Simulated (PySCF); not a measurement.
Isomers of C5H10GeO, from PBE0-D3(BJ)/def2-SVP geometry optimisation, gas phase in PySCF 2.14.0. One conformer each, no zero-point energy, no frequencies.

**Question.** Which is lowest in electronic energy at this level?
A. `[GeH3:1][O:2][C@@:3]12[CH2:4][C@@H:5]([CH2:6]1)[CH2:7]2` with Ge1–O2–C3–C4 178°: A = 5127, B = 932.0, C = 913.5 MHz, dipole 1.19 D
B. `[CH3:1][O:2][C@@H:3]1[CH:4]=[CH:5][CH2:6][GeH2:7]1` with C1–O2–C3–C4 -172°, O2–C3–C4–C5 -130°, C4–C5–C6–Ge7 7°, C5–C6–Ge7–C3 -9°, O2–C3–Ge7–C6 127°: A = 2767, B = 1577, C = 1063 MHz, dipole 0.97 D
C. `[CH2:1]=[CH:2][CH2:3]/[CH:4]=[CH:5]/[O:6][GeH3:7]` with C1–C2–C3–C4 120°, C2–C3–C4–C5 -21°, C4–C5–O6–Ge7 0°: A = 7131, B = 560.8, C = 533.1 MHz, dipole 1.47 D

**Answer.** B. That is `CO[C@@H]1C=C[CH2][GeH2]1`, 3.3 kcal/mol below the next.

| SMILES | mapped SMILES | E (Eh) | relative (kcal/mol) | relative (kJ/mol) | dipole (D) |
| --- | --- | --- | --- | --- | --- |
| CO[C@@H]1C=C[CH2][GeH2]1 | [CH3:1][O:2][C@@H:3]1[CH:4]=[CH:5][CH2:6][GeH2:7]1 | -2347.70548 | 0.0 | 0.0 | 0.97 |
| C=CC/C=C/[O][GeH3] | [CH2:1]=[CH:2][CH2:3]/[CH:4]=[CH:5]/[O:6][GeH3:7] | -2347.70020 | 3.3 | 13.9 | 1.47 |
| [GeH3][O]C12CC(C1)C2 | [GeH3:1][O:2][C@@:3]12[CH2:4][C@@H:5]([CH2:6]1)[CH2:7]2 | -2347.68487 | 12.9 | 54.1 | 1.19 |

As drawn, the lowest has a C=C bond outside aromatic rings, which the highest lacks; the highest has a four-membered ring, which the lowest lacks.

Cost: 3 timed runs behind this (PBE0-D3(BJ)/def2-SVP geometry optimisation; inputs of 17 atoms) took 69 s to 2.3 min of wall time each, on one thread of Arm Neoverse V1 or Arm Neoverse V2. The hosts were shared with other jobs.
